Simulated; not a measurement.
Q: U+, 91 electrons, occupied as [Rn] 5f3 7s2. All-electron calculation, Dirac Kohn-Sham, LDA (Slater exchange, Perdew-Wang correlation), spin-unpolarised, spherical densities, finite nucleus; open shells are shared between the two j in proportion to 2j + 1; Fermi nuclear charge, rms radius 5.8571 fm. Program: a radial shooting solver on a logarithmic mesh with Libxc functionals. Some entries of the table are withheld. Estimate them.

| orbital | occ. | eigenvalue (hartree) | <r> (bohr) |
|---|---|---|---|
| 1s1/2 | 2 | -4247.047 | 0.01367 |
| 2s1/2 | 2 | -793.5487 | 0.05659 |
| 2p1/2 | 2 | -766.2699 | 0.04578 |
| 2p3/2 | 4 | -625.7880 | 0.05600 |
| 3s1/2 | 2 | -200.5100 | 0.1473 |
| 3p1/2 | 2 | -187.8804 | 0.1383 |
| 3p3/2 | 4 | -155.5202 | 0.1567 |
| 3d3/2 | 4 | -135.1140 | 0.1351 |
| 3d5/2 | 6 | -128.5403 | 0.1405 |
| 4s1/2 | 2 | -51.24898 | 0.3204 |
| 4p1/2 | 2 | -45.52211 | 0.3184 |
| 4p3/2 | 4 | -37.07639 | 0.3551 |
| 4d3/2 | 4 | -27.84346 | 0.3518 |
| 4d5/2 | 6 | -26.28907 | 0.3628 |
| 4f5/2 | 6 | -14.14424 | 0.3521 |
| 4f7/2 | 8 | -13.73926 | 0.3575 |
| 5s1/2 | 2 | -11.60547 | 0.6678 |
| 5p1/2 | 2 | -9.37113 | (1) |
| 5p3/2 | 4 | -7.36123 | (2) |
| 5d3/2 | 4 | (3) | 0.8683 |
| 5d5/2 | 6 | (4) | 0.8967 |
| 6s1/2 | 2 | -2.02792 | 1.472 |
| 6p1/2 | 2 | -1.37873 | 1.643 |
| 6p3/2 | 4 | -1.04597 | 1.878 |
| 5f5/2 | 1.28571 | -0.41215 | 1.442 |
| 5f7/2 | 1.71429 | -0.38089 | 1.487 |
| 7s1/2 | 2 | -0.37223 | 3.672 |

A: 
(1) 5p1/2 <r> (bohr): 0.6944
(2) 5p3/2 <r> (bohr): 0.7741
(3) 5d3/2 eigenvalue (hartree): -4.07153
(4) 5d5/2 eigenvalue (hartree): -3.77383

Timing: the run behind this took 0.27 s on one thread (processor not recorded).
